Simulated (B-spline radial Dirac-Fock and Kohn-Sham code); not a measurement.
## Binding energies of Db⁶¹⁺ at several levels of theory

System: dubnium as Db⁶¹⁺, configuration [Kr] 4d8 (predicted ground configuration).

The density-functional columns are spherical, spin-unpolarised Dirac-Kohn-Sham results without Breit or QED terms: −ε is minus the orbital energy of the initial state and ΔSCF the difference of two total energies. The reference in the last column comes from multi-electron Dirac-Fock with separately optimised hole states, Breit and Lamb-shift corrections added in first order. All numbers are from a B-spline atomic structure program, in eV; a selection of levels is shown. The Kohn-Sham columns are given as differences from the reference. For the 1s level of heavy atoms much of the gap between ΔSCF and the reference is the Breit and QED part, -1188.2 eV here; for other levels the error of the functional can be larger.

| level | LDA −ε − DF | LDA ΔSCF − DF | Dirac-Fock |
| --- | --- | --- | --- |
| 1s | +191.8 | +1206.9 | 164227.1 |
| 2s | -213.1 | +17.0 | 35376.6 |
| 2p1/2 | -105.7 | +191.6 | 34360.6 |
| 2p3/2 | -193.7 | +23.7 | 26881.1 |
| 3s | -154.0 | -63.1 | 11859.2 |
| 3p1/2 | -119.6 | -21.8 | 11401.2 |
| 3p3/2 | -122.7 | -39.8 | 9564.5 |
| 4s | -75.6 | -28.2 | 5392.9 |
| 4p1/2 | -55.5 | -7.1 | 5177.8 |
| 4p3/2 | -59.4 | -16.3 | 4576.1 |
| 4d | -39.5 | +4.9 | 4193.3 |

Values without a named source are computed, but for edge energies of neutral atoms, which are taken from tables.
